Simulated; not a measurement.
Calculated with an electronic-structure code (gas phase, PBE0-D4/def2-TZVP geometries, no zero-point term in ΔE). CCSD(T)/CBS is the MP2 limit (def2-TZVPP, def2-QZVPP) plus CCSD(T) − MP2 in def2-TZVPP, frozen cores. This one scheme is used for every species. DFT in def2-TZVPP. B3LYP here is the variant with VWN-RPA as its local correlation; programs differ in this. One conformer a species, not always the lowest.

`CC(O)N[SiH3]` + `CB(Cl)Cl` → `CCB(Cl)Cl` + `OCN[SiH3]`  (formal exchange of groups at a C–C bond)

Problem. Is it downhill or uphill in electronic energy at CCSD(T)/CBS, and by how much? (Estimate.)

Solution. The program gave: Uphill: ΔE = +6.1 kcal/mol.

Problem. What do these levels give: PBE-D4, r2SCAN-D4, B3LYP-D4, ωB97X-V, B2PLYP, PBE, SCS-MP2/def2-TZVPP, CCSD/def2-TZVPP, HF/def2-QZVPP, MP2/def2-QZVPP, HF/CBS(def2), CCSD/CBS(def2)? (Estimate.)

Solution. Computed: PBE-D4 5.6, r2SCAN-D4 6.5, B3LYP-D4 5.9, ωB97X-V 6.0, B2PLYP 5.9, PBE 5.5, SCS-MP2/def2-TZVPP 5.7, CCSD/def2-TZVPP 5.9, HF/def2-QZVPP 5.8, MP2/def2-QZVPP 6.1, HF/CBS(def2) 5.8, CCSD/CBS(def2) 6.0 kcal/mol.

Largest T1 diagnostic among the species: 0.011.

Wall-clock times of runs on species here (7 to 14 atoms): PBE-D4/def2-TZVPP single point (4 runs), 1.4 to 3.3 s each; CCSD(T)/def2-TZVPP single point (4 runs), 28 s to 6.4 min each. They ran on 4 threads of Arm Neoverse V1 (where recorded). Some hosts were shared with other jobs. The program was a development build.
